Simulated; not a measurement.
Geometry optimisation, DFT PBE-D3(BJ), scalar-relativistic, plane waves, PAW.

Input:

```yaml
crystal:
  lattice:
    - [7.67918, 0.0, 0.0]
    - [0.0, 7.67918, 0.0]
    - [0.0, 0.0, 19.2555]
  atoms:
    - { symbol: H, position: [0.409392, 0.0, 0.0519332] }
    - { symbol: H, position: [0.090608, 0.0, 0.0519332] }
    - { symbol: H, position: [0.909392, 0.0, 0.0519332] }
    - { symbol: H, position: [0.590608, 0.0, 0.0519332] }
    - { symbol: H, position: [0.409392, 0.5, 0.0519332] }
    - { symbol: H, position: [0.090608, 0.5, 0.0519332] }
    - { symbol: H, position: [0.909392, 0.5, 0.0519332] }
    - { symbol: H, position: [0.590608, 0.5, 0.0519332] }
    - { symbol: Si, position: [0.25, 0.0, 0.0968814] }
    - { symbol: Si, position: [0.75, 0.0, 0.0968814] }
    - { symbol: Si, position: [0.25, 0.5, 0.0968814] }
    - { symbol: Si, position: [0.75, 0.5, 0.0968814] }
    - { symbol: Si, position: [0.25, 0.25, 0.1673807] }
    - { symbol: Si, position: [0.75, 0.25, 0.1673807] }
    - { symbol: Si, position: [0.25, 0.75, 0.1673807] }
    - { symbol: Si, position: [0.75, 0.75, 0.1673807] }
    - { symbol: Si, position: [0.0, 0.25, 0.2378801] }
    - { symbol: Si, position: [0.5, 0.25, 0.2378801] }
    - { symbol: Si, position: [0.0, 0.75, 0.2378801] }
    - { symbol: Si, position: [0.5, 0.75, 0.2378801] }
    - { symbol: Si, position: [0.0, 0.0, 0.3083794] }
    - { symbol: Si, position: [0.5, 0.0, 0.3083794] }
    - { symbol: Si, position: [0.0, 0.5, 0.3083794] }
    - { symbol: Si, position: [0.5, 0.5, 0.3083794] }
    - { symbol: Si, position: [0.25, 0.0969069, 0.3768014] }
    - { symbol: Si, position: [0.75, 0.0969069, 0.3768014] }
    - { symbol: Si, position: [0.25, 0.4030931, 0.3581055] }
    - { symbol: Si, position: [0.75, 0.4030931, 0.3581055] }
    - { symbol: F, position: [0.7596056, 0.0929203, 0.5024798] }
    - { symbol: H, position: [0.8497973, 0.0287525, 0.5232531] }
basis:
  ecutwfc: 420.0
kpoints:
  mp_grid: { grid: [2, 2, 1] }
hamiltonian:
  xc: pbe
  dispersion: d3bj
  pseudopotentials: { kind: paw, paw: { folder: soft_1 } }
scf:
  occupations: { method: gaussian, width: 0.02 }
  lower_state_search: "off"
relax:
  f_tol: 0.03
  max_steps: 60
  adjacent_minimum: "off"
  constraints: [{ sites: [0, 1, 2, 3, 4, 5, 6, 7, 8, 9, 10, 11] }]
output:
  write_density: true
  write_potential: true
  elf: true
  volumetric_format: npy
```

Launched with:

```bash
$ dft run input.yaml --threads 2 --pin off --max-ram 5120MiB --backend cpu --events-out ev --progress --plain --runs-dir out
```

Problem. Where does it end, and by what steps?

Solution. It converged. Limits of this set-up: coarse k mesh, thin slab, slab without dipole correction. After 19 steps the energy has fallen by 1.411 eV; H30 moved furthest, 1.79 Å.

```csv
step,energy less start (eV),largest force component (eV/Å),accepted
0,0.0000,2.074,yes
1,-0.6261,0.846,yes
2,-0.8958,0.663,yes
3,-0.9004,2.733,yes
4,-0.9133,2.865,yes
5,-1.0399,1.486,yes
6,-1.1139,0.267,yes
7,-1.1827,0.434,yes
8,-1.2680,0.526,yes
9,-1.3352,0.243,yes
10,-1.3738,0.137,yes
11,-1.3940,0.468,yes
12,-1.3934,0.760,no
13,-1.4045,0.137,yes
14,-1.4060,0.391,yes
15,-1.4098,0.149,yes
16,-1.4103,0.147,yes
17,-1.4107,0.055,yes
18,-1.3970,0.165,no
19,-1.4109,0.020,yes
```

```xyz
30
Lattice="7.6792 0.0000 0.0000 0.0000 7.6792 0.0000 0.0000 0.0000 19.2555" Properties=species:S:1:pos:R:3
H 3.144 0.000 1.000
H 0.696 0.000 1.000
H 6.983 0.000 1.000
H 4.535 0.000 1.000
H 3.144 3.840 1.000
H 0.696 3.840 1.000
H 6.983 3.840 1.000
H 4.535 3.840 1.000
Si 1.920 0.000 1.865
Si 5.759 0.000 1.865
Si 1.920 3.840 1.865
Si 5.759 3.840 1.865
Si 1.945 1.915 3.142
Si 5.747 1.926 3.141
Si 1.924 5.749 3.280
Si 5.751 5.768 3.277
Si 0.006 1.950 4.401
Si 3.847 1.892 4.493
Si -0.005 5.755 4.667
Si 3.840 5.745 4.709
Si 0.074 0.125 5.849
Si 3.725 0.060 6.024
Si -0.125 3.748 5.942
Si 3.983 3.736 5.991
Si 1.846 0.635 7.367
Si 5.763 0.959 6.798
Si 1.920 2.888 6.684
Si 5.785 3.248 7.486
F 6.748 0.069 8.963
H 7.681 0.161 8.712
```

Whether the end is a true minimum wasn't checked by a vibrational analysis.

Run time: 3.5 min on 2 threads of Arm Neoverse V2, on a shared host, peak memory 1.5 GiB.
